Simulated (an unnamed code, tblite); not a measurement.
Removing and adding an electron: (Cl2Al-mu-NHMe)2 (C2H8Al2Cl4N2). Total charge 0; singlet. Geometry: PBE-D4/def2-SVP. The unnamed code, gas phase; energy differences of separate SCF runs; the oxidised species was run as a doublet alone; the reduced species was run as a doublet alone.

```xyz
18

Al    1.279   -0.594    0.353
Cl    2.750   -0.369    1.873
Cl    1.531   -2.025   -1.196
N    -0.505   -0.729    1.152
C    -1.331   -1.939    0.900
Al   -1.019    0.979    0.341
Cl   -1.353    2.439    1.852
Cl   -2.434    0.688   -1.216
N     0.794    1.157   -0.381
C     0.981    1.420   -1.832
H    -0.417   -0.593    2.172
H    -0.860   -2.843    1.333
H    -2.348   -1.826    1.327
H    -1.434   -2.095   -0.190
H     1.290    1.886    0.157
H     0.453    0.647   -2.419
H     0.568    2.408   -2.116
H     2.054    1.388   -2.110
```

The xTB rows come from tblite.

Q: Estimate orbital energies and vertical ionisation energies and electron affinities at: GFN1-xTB; GFN2-xTB; PBE-D4/def2-TZVP; PBE0-D4/def2-TZVP; r2SCAN0-D4/def2-TZVP.

A: 
```csv
level,−HOMO (eV),vertical IE (eV),−LUMO (eV),vertical EA (eV),HOMO–LUMO gap (eV),IE − EA (eV),remarks
GFN1-xTB,11.68,13.93,6.93,4.82,4.75,9.11,–
GFN2-xTB,11.52,13.49,5.00,2.94,6.51,10.56,–
PBE-D4/def2-TZVP,7.38,–,1.15,-0.60,6.23,–,HOMO above zero (-1 doublet)
PBE0-D4/def2-TZVP,8.79,10.50,0.32,-0.89,8.47,11.39,HOMO above zero (-1 doublet)
r2SCAN0-D4/def2-TZVP,9.02,10.51,0.05,-1.05,8.97,11.56,HOMO above zero (-1 doublet)
```

Run but left out: PBE-D4/def2-TZVP (charge +1 doublet: an occupied level 0.16 eV above an empty one).   A HOMO above zero means that the electron is unbound at that level or that self-interaction error raises the level; the energy of removing that electron tells which. Raw xTB energy differences between charge states are shifted by several eV; the methods need an empirical correction for them. Sets without diffuse functions give affinities that are too small. A negative affinity means that the extra electron isn't bound; its size then hangs on the basis.

Wall times with 18 atoms in the input: PBE-D4/def2-TZVP single point in the unnamed code (2 runs), 7.5 to 18 s each on 4 threads; PBE0-D4/def2-TZVP single point in the unnamed code (3 runs), 18 to 85 s each on 4 threads; r2SCAN0-D4/def2-TZVP single point in the unnamed code (3 runs), 24 to 97 s each on 4 threads. They ran on Arm Neoverse V2. The times give a sense of scale, and aren't a controlled comparison. The hosts were shared with other jobs. The unnamed code was a development build.
